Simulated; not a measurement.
Reactions of C4H9FGeO (`CC(C)(C)[O][Ge][F]`).

Gas-phase electronic energies from the program, PBE0-D4/def2-TZVP geometries. CCSD(T)/CBS is the MP2 limit (def2-TZVPP, def2-QZVPP) plus CCSD(T) − MP2 in def2-TZVPP, frozen cores. This one scheme is used for every species. Functionals use def2-TZVPP. B3LYP here is the variant with VWN-RPA as its local correlation; programs differ in this. For Ge, Se outer-core shells are correlated without core-valence functions, which leaves a few kJ/mol of doubt a bond. Scalar relativity is left out up to krypton. Each species was taken in one conformer, which may not be the lowest.

```csv
reaction,CCSD(T)/CBS(def2) (kJ/mol)
`CC(C)(C)[O][Ge][F]` + `[OH][Ge][F]` → `C[O][Ge][F]` + `CC(C)[O][Ge][F]`,73
`CC(C)(C)[O][Ge][F]` + `OC(F)[SeH]` → `C[Se]C(O)F` + `CC(C)[O][Ge][F]`,?
`CC(C)(C)[O][Ge][F]` + H₂O → `[OH][Ge][F]` + tert-butanol,5
`CC(C)(C)[O][Ge][F]` + `OCS[SiH3]` → `COCS[SiH3]` + `CC(C)[O][Ge][F]`,51
`CC(C)(C)[O][Ge][F]` + `CN[SiH]([SiH3])Cl` → `CN(C)[SiH]([SiH3])Cl` + `CC(C)[O][Ge][F]`,43
`CC(C)(C)[O][Ge][F]` + HCl → `CC(C)(C)[O][Ge][Cl]` + H–F,?
`CC(C)(C)[O][Ge][F]` + dimethylamine → `C[N](C)[Ge][F]` + tert-butanol,11
```

**Question.** Fill in the missing values. (Estimate.)

**Answer.** The program gave: `CC(C)(C)[O][Ge][F]` + `OC(F)[SeH]` → `C[Se]C(O)F` + `CC(C)[O][Ge][F]`: +23.9 kJ/mol; `CC(C)(C)[O][Ge][F]` + HCl → `CC(C)(C)[O][Ge][Cl]` + H–F: -6.3 kJ/mol.

Largest T1 diagnostic: 0.015, for `C[O][Ge][F]`.

Wall-clock times of runs on species here (2 to 16 atoms): CCSD(T)/def2-QZVPP single point (3 runs), 0.75 to 1.4 s each on 2 threads; PBE0-D4/def2-TZVP vibrational analysis (13 runs), 0.8 s to 9.1 min each on 2 to 8 threads, plus one NVIDIA H100 GPU for 2 of the runs. They ran on various AMD EPYC, Arm Neoverse and Intel Xeon processors (where recorded). Some hosts and some GPUs were shared, so the times are rough. The program was a development build.
